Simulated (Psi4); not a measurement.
C$_{2}$H$_{8}$FGaS, singlet, geometry from GFN2-xTB (such geometries of metal compounds can be far from the true shape), atoms displaced at random by about 0.08 Å a coordinate; HF/STO-3G, gradient run with Psi4.

Input for Psi4:
```
memory 2 GB

molecule mol {
0 1
  Ga    0.298409    0.444918    0.466658
  F     1.606238   -0.356286   -0.567567
  C     0.168601   -0.754172    1.890895
  H    -1.017558   -0.813349    2.472004
  H     0.397137   -0.112769    2.991982
  H     0.734144   -1.643796    2.088335
  C    -0.242197    2.106617   -0.309395
  H    -1.216449    2.235232   -0.396599
  H     0.324447    2.330313   -1.430560
  H     0.033193    2.985446    0.313934
  S    -1.197586   -1.210450   -1.177615
  H    -0.636873   -0.616706   -2.146744
  H    -0.411502   -2.240021   -0.983431
symmetry c1
no_reorient
no_com
}

set basis sto-3g
set reference rhf

gradient('scf')
print_variables()
```

The log (banner, timings and long lists left out):

```
gradient() will perform analytic gradient computation.

   => Loading Basis Set <=

    Name: STO-3G
    Role: ORBITAL
    Keyword: BASIS

         ---------------------------------------------------------
                                   SCF
               by Justin Turney, Rob Parrish, Andy Simmonett
                          and Daniel G. A. Smith
                              RHF Reference
         ---------------------------------------------------------

  ==> Geometry <==

    Molecular point group: c1
    Full point group: C1

    Geometry (in Angstrom), charge = 0, multiplicity = 1:

       Center              X                  Y                   Z               Mass
    ------------   -----------------  -----------------  -----------------  -----------------
         GA           0.298409000000     0.444918000000     0.466658000000    68.925573500000
         F            1.606238000000    -0.356286000000    -0.567567000000    18.998403162730
         C            0.168601000000    -0.754172000000     1.890895000000    12.000000000000
         H           -1.017558000000    -0.813349000000     2.472004000000     1.007825032230
         H            0.397137000000    -0.112769000000     2.991982000000     1.007825032230
         H            0.734144000000    -1.643796000000     2.088335000000     1.007825032230
         C           -0.242197000000     2.106617000000    -0.309395000000    12.000000000000
         H           -1.216449000000     2.235232000000    -0.396599000000     1.007825032230
         H            0.324447000000     2.330313000000    -1.430560000000     1.007825032230
         H            0.033193000000     2.985446000000     0.313934000000     1.007825032230
         S           -1.197586000000    -1.210450000000    -1.177615000000    31.972071174400
         H           -0.636873000000    -0.616706000000    -2.146744000000     1.007825032230
         H           -0.411502000000    -2.240021000000    -0.983431000000     1.007825032230

  Running in c1 symmetry.

  Rotational constants: A =      0.09085  B =      0.05986  C =      0.05243 [cm^-1]
  Rotational constants: A =   2723.53233  B =   1794.65898  C =   1571.96008 [MHz]
  Nuclear repulsion =  472.517225558683947

  Charge       = 0
  Multiplicity = 1
  Electrons    = 76
  Nalpha       = 38
  Nbeta        = 38

  ==> Algorithm <==

  SCF Algorithm Type is DF.
  DIIS enabled.
  MOM disabled.
  Fractional occupation disabled.
  Guess Type is SAD.
  Energy threshold   = 1.00e-08
  Density threshold  = 1.00e-08
  Integral threshold = 1.00e-12

  ==> Primary Basis <==

  Basis Set: STO-3G
    Blend: STO-3G
    Number of shells: 30
    Number of basis functions: 50
    Number of Cartesian functions: 51
    Spherical Harmonics?: true
    Max angular momentum: 2

   => Loading Basis Set <=

    Name: (STO-3G AUX)
    Role: JKFIT
    Keyword: DF_BASIS_SCF

  ==> Integral Setup <==

  SCF_SUBTYPE=INCORE selected. In-core MEM_DF algorithm will be used.
  Using in-core AOs.

  ==> MemDFJK: Density-Fitted J/K Matrices <==

    J tasked:                   Yes
    K tasked:                   Yes
    wK tasked:                   No
    Algorithm:                 Core
    Schwarz Cutoff:           1E-12
    Mask sparsity (%):       5.3600
    Fitting Condition:        1E-10

   => Auxiliary Basis Set <=

  Basis Set: (STO-3G AUX)
    Blend: DEF2-UNIVERSAL-JKFIT
    Number of shells: 221
    Number of basis functions: 765
    Number of Cartesian functions: 957
    Spherical Harmonics?: true
    Max angular momentum: 5

  Minimum eigenvalue in the overlap matrix is 2.0699553256E-01.
  Reciprocal condition number of the overlap matrix is 8.7286830405E-02.
    Using symmetric orthogonalization.

  ==> Pre-Iterations <==

  SCF Guess: Superposition of Atomic Densities via on-the-fly atomic UHF (no occupation information).

   -------------------------
    Irrep   Nso     Nmo
   -------------------------
     A         50      50
[...]
  @DF-RHF Final Energy: -2471.45706687453185
    Total Energy =                      -2471.4570668745318471
[...]

 ------------------------------------------------------------------------------------

         ------------------------------------------------------------
                                   SCF GRAD
                          Rob Parrish, Justin Turney,
                       Andy Simmonett, and Alex Sokolov
         ------------------------------------------------------------

  ==> Geometry <==

    Molecular point group: c1
    Full point group: C1

    Geometry (in Angstrom), charge = 0, multiplicity = 1:

       Center              X                  Y                   Z               Mass
    ------------   -----------------  -----------------  -----------------  -----------------
         GA           0.298409000000     0.444918000000     0.466658000000    68.925573500000
         F            1.606238000000    -0.356286000000    -0.567567000000    18.998403162730
         C            0.168601000000    -0.754172000000     1.890895000000    12.000000000000
         H           -1.017558000000    -0.813349000000     2.472004000000     1.007825032230
         H            0.397137000000    -0.112769000000     2.991982000000     1.007825032230
         H            0.734144000000    -1.643796000000     2.088335000000     1.007825032230
         C           -0.242197000000     2.106617000000    -0.309395000000    12.000000000000
         H           -1.216449000000     2.235232000000    -0.396599000000     1.007825032230
         H            0.324447000000     2.330313000000    -1.430560000000     1.007825032230
         H            0.033193000000     2.985446000000     0.313934000000     1.007825032230
         S           -1.197586000000    -1.210450000000    -1.177615000000    31.972071174400
         H           -0.636873000000    -0.616706000000    -2.146744000000     1.007825032230
         H           -0.411502000000    -2.240021000000    -0.983431000000     1.007825032230

  Nuclear repulsion =  472.517225558683947

  ==> Basis Set <==

  Basis Set: STO-3G
    Blend: STO-3G
    Number of shells: 30
    Number of basis functions: 50
    Number of Cartesian functions: 51
    Spherical Harmonics?: true
    Max angular momentum: 2

  ==> DFJKGrad: Density-Fitted SCF Gradients <==

    Gradient:                    1
    J tasked:                  Yes
    K tasked:                  Yes
    wK tasked:                  No
    Integrals threads:           1
    Schwarz Cutoff:          1E-12
    Fitting Condition:       1E-10

   => Auxiliary Basis Set <=

  Basis Set: (STO-3G AUX)
    Blend: DEF2-UNIVERSAL-JKFIT
    Number of shells: 221
    Number of basis functions: 765
    Number of Cartesian functions: 957
    Spherical Harmonics?: true
    Max angular momentum: 5

  -Total Gradient:
     Atom            X                  Y                   Z
    ------   -----------------  -----------------  -----------------
       1       -0.014561160725     0.042629751908     0.027586257352
       2        0.035942495029    -0.033941086430    -0.030789976911
       3        0.100805572308    -0.115034559351    -0.170364739879
       4       -0.092746786085     0.021331671466     0.079727285066
       5       -0.012359234126     0.039996200890     0.097490880525
       6        0.002680120587     0.015652716279     0.015434978014
       7       -0.177187704526    -0.002084652051     0.046639640439
       8        0.111635968035    -0.003043518730     0.022321447685
       9        0.054452953747     0.021726817644    -0.096329171964
      10       -0.005143854624     0.022020359252     0.010927241447
      11        0.050136604391    -0.007472755505    -0.060435523434
      12       -0.034630007801    -0.009112495438     0.046236317172
      13       -0.019024966247     0.007331550070     0.011555364360

  Variable Map:
  ----------------------------------------------------------------------------
[...]
  Array Variable Map:
  ----------------------------------------------------------------------------
[...]
[...]
```
